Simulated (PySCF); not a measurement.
Numbering as in the mapped SMILES `[CH2:1]=[CH:2][SiH:3]1[CH2:4][CH2:5][O:6][CH2:7][CH2:8]1`. Each H is labelled by its parent atom. Ha(C4), Ha(C5), Ha(C7), Ha(C8) are cis to C2 on the ring; Ha(C1) is cis to Si3; Hb(C4), Hb(C5), Hb(C7), Hb(C8) are trans to C2 on the ring; Hb(C1) is trans to Si3.

- structure optimised with GFN2-xTB
- shielding tensors at PBE0/pcSseg-1 (GIAO)
- run in PySCF 2.14.0 with density-fitted response routines
- equivalent nuclei averaged, no solvent model, a single conformation, relativity neglected

Predict the 2D correlation tables (HSQC, COSY, HMBC).

Results:



HSQC (one-bond C–H):
```
                  δH            δC
       6.64 (Hb(C1))    143.7 (C1)
        6.63 (H(C2))    142.2 (C2)
       6.16 (Ha(C1))    143.7 (C1)
4.54 (Ha(C5)/Ha(C7))  72.0 (C5/C7)
3.42 (Hb(C5)/Hb(C7))  72.0 (C5/C7)
1.09 (Ha(C4)/Ha(C8))  16.5 (C4/C8)
0.65 (Hb(C4)/Hb(C8))  16.5 (C4/C8)
```

COSY cross peaks (H two or three bonds apart, from the bond graph; peaks can be absent where the dihedral angle is near 90°):
```
                  δH                    δH
       6.64 (Hb(C1))          6.63 (H(C2))
       6.64 (Hb(C1))         6.16 (Ha(C1))
        6.63 (H(C2))         6.16 (Ha(C1))
        6.63 (H(C2))         4.49 (H(Si3))
4.54 (Ha(C5)/Ha(C7))  3.42 (Hb(C5)/Hb(C7))
4.54 (Ha(C5)/Ha(C7))  1.09 (Ha(C4)/Ha(C8))
4.54 (Ha(C5)/Ha(C7))  0.65 (Hb(C4)/Hb(C8))
       4.49 (H(Si3))  1.09 (Ha(C4)/Ha(C8))
       4.49 (H(Si3))  0.65 (Hb(C4)/Hb(C8))
3.42 (Hb(C5)/Hb(C7))  1.09 (Ha(C4)/Ha(C8))
3.42 (Hb(C5)/Hb(C7))  0.65 (Hb(C4)/Hb(C8))
1.09 (Ha(C4)/Ha(C8))  0.65 (Hb(C4)/Hb(C8))
```

HMBC (two and three bonds, from the bond graph):
```
                  δH                                                  δC
       6.64 (Hb(C1))                                          142.2 (C2)
        6.63 (H(C2))                            143.7 (C1), 16.5 (C4/C8)
       6.16 (Ha(C1))                                          142.2 (C2)
4.54 (Ha(C5)/Ha(C7))                          72.0 (C5/C7), 16.5 (C4/C8)
       4.49 (H(Si3))  143.7 (C1), 142.2 (C2), 72.0 (C5/C7), 16.5 (C4/C8)
3.42 (Hb(C5)/Hb(C7))                          72.0 (C5/C7), 16.5 (C4/C8)
1.09 (Ha(C4)/Ha(C8))              142.2 (C2), 72.0 (C5/C7), 16.5 (C4/C8)
0.65 (Hb(C4)/Hb(C8))              142.2 (C2), 72.0 (C5/C7), 16.5 (C4/C8)
```

Scale: ¹H and ¹³C against TMS (reference shieldings calculated alike).

Shifts are as computed. Against solution values, carbons near 30 ppm lie about +3 ppm off and those near 130 ppm about +5 ppm. Of 1211 compounds with measured shifts, 218 miss one by over three times the rms of a fit or turn the order of signals round; such compounds aren't used in these exercises.

Timing: the PBE0/pcSseg-1 NMR shielding run behind this (20 atoms in its input) took 54 s (wall time) on one thread (processor not recorded).
